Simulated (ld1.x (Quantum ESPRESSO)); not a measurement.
## Which change was made? (Po, TM)

* Element: polonium (Po)
* Generator: ld1.x (Quantum ESPRESSO) 7.5
* Type: norm-conserving Troullier–Martins (Kleinman–Bylander form)
* Functional: PBE
* Relativity: scalar-relativistic
* Frozen core: [Xe] 4f14
* Valence charge: 16
* Reference configuration: 5d10 6s1 6p5
* Partial waves: 6s (bound): rc 1.45 bohr; 6p (bound): rc 2.15 bohr; 5d (bound): rc 1.80 bohr
* Local potential: all-electron potential smoothed inside 1.35 bohr (lloc = -2)
* Core correction: Bessel-smoothed model core, default radius (core density twice the valence density)

Cutoffs, loose and tight: the cutoffs (Ry, on a coarse ladder) from which the occupation-weighted sum of valence levels, in a spherical-Bessel basis at the reference potential, stays within 10 and 1 mRy of its value at 400 Ry. They do not see the model core or the augmentation charge, which bear on the density cutoff. Test errors are all-electron minus pseudo excitation energies from the reference, over the configurations 5d10 6s2 6p4; 5d10 6s2 6p3; 5d10 6s2 6p2; 5d10 6s2 6p3.5; 5d9 6s2 6p5; 5d10 6s2 6p1; 5d10 6s0 6p6; variants that change the core or the reference have their own tests.

The base gives: outcome: generated; cutoff, loose: 60 Ry; cutoff, tight: 120 Ry; bound ghosts: s; largest test error (meV): +78.

Task: After one change the result is: outcome: failed: chargeps: negative rho. Which change was it?
A. reference 5d10 6s2 6p4
B. type ultrasoft; waves now 6s (bound): rcut 1.25, rcutus 1.45 bohr; 6s channel at 2.15 Ry: rcut 1.25, rcutus 1.45 bohr; 6p (bound): rcut 1.85, rcutus 2.15 bohr; 6p channel at 2.1 Ry: rcut 1.85, rcutus 2.15 bohr; 5d (bound): rcut 1.55, rcutus 1.80 bohr; 5d channel at 0.7 Ry: rcut 1.55, rcutus 1.80 bohr; local potential all-electron potential smoothed inside 2.15 bohr (lloc = -1); augmentation PSQ, inside the norm-conserving radii
C. wave 6s (bound): rc 1.45 bohr becomes 6s (bound): rc 1.20 bohr

Result: B. The others give: wave 6s (bound): rc 1.45 bohr becomes 6s (bound): rc 1.20 bohr → outcome: generated; cutoff, loose: 160 Ry; cutoff, tight: over 300 Ry; bound ghosts: s; largest test error (meV): -197 | reference 5d10 6s2 6p4 → outcome: generated; cutoff, loose: 70 Ry; cutoff, tight: 160 Ry; bound ghosts: s; largest test error (meV): +506.

Timing: 4 timed runs behind this (1 unconverged or failed) lasted 0.75 to 3.2 s of wall time each, on one thread (processor not recorded).
